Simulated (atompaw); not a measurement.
## Pseudopotential generation for Ra: PAW (atompaw), PBE, scalar-relativistic.

Ra, PAW, made with atompaw 4.2.0.5 (PBE, scalar-relativistic). Core [Xe] 4f14 5d10, reference 6s2 6p6 6d0 7s2 7p0. Waves: 6s (bound): rc 2.85 bohr; 7s (bound): rc 2.35 bohr; 6p (bound): rc 3.00 bohr; 7p (bound, empty): rc 3.00 bohr; 6d (bound, empty): rc 3.00 bohr; 6d channel at 2.7 Ry: rc 3.00 bohr. Local part: bessel scheme, radius 2.85 bohr. Core correction: smooth core density matched at 2.85 bohr. Augmentation charge: sinc compensation charge, radius 2.40 bohr; PAW radius 3.00 bohr; waves and projectors: custom rrkj gramschmidtortho.

Poles of the logarithmic derivatives, all-electron (AE) and pseudo (PS). s: poles at -2.4, 3.4 (AE) and -2.4, 3.2 (PS) Ry. p: poles at -0.8 (AE) and -0.8, 3.6 (PS) Ry. d: poles at 1.4 (AE) and 1.4 (PS) Ry. Test radius 3.02 bohr.

- Cutoffs needed: 8 Ry and 15 Ry (the cutoffs (Ry, on a coarse ladder) from which the occupation-weighted sum of valence levels, in a spherical-Bessel basis at the reference potential, stays within 10 and 1 mRy of its value at 400 Ry)
- Ghost test: no extra level below or beside the all-electron valence levels (s, p, d, f tested) (spherical-Bessel basis up to 400 Ry, 20 bohr box)
- Lowest eigenvalue of the overlap operator: 0.04 (s channel)
- Overlap eigenvalues printed by atompaw (projector basis): 0.0652, 0.339, 5.19, 24.3, 31.9, 368
- Share of each valence orbital outside the PAW sphere: 6s 2 %, 7s 89 %, 6p 11 %, 7p 97 %, 6d 71 %

Time and hardware: the atompaw run behind this took 13 s of wall time on one thread (processor not recorded).
